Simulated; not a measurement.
Initial-state core-level shifts of the thorium ion Th3+ when its valence configuration changes from [Rn] 5f1. Method: Dirac Kohn-Sham, PBEsol, spin-unpolarised, spherical densities, finite nucleus; open shells fill j = l - 1/2 first; Fermi nuclear charge, rms radius 5.7848 fm; computed with a radial shooting solver on a logarithmic mesh with Libxc functionals. Shifts are changes of the shell-averaged eigenvalues in eV (positive: less bound); the change of the density at the nucleus, which sets a Mossbauer isomer shift, is in e/bohr^3, on a base of 5.209e+06.

valence          1s      3d      4d      6p  density at nucleus
7s1          -6.538  -7.239  -7.150  -4.027              +344.5
6d1          -4.455  -5.070  -5.018  -2.325               +81.1
7p1          -7.379  -8.096  -8.008  -4.768              +129.3
5f0.5 7s0.5  -3.174  -3.508  -3.470  -1.990              +164.6

Cost: 5 timed runs behind this needed 0.23 to 0.26 s of wall time each (median 0.25 s), on one thread (processor not recorded).
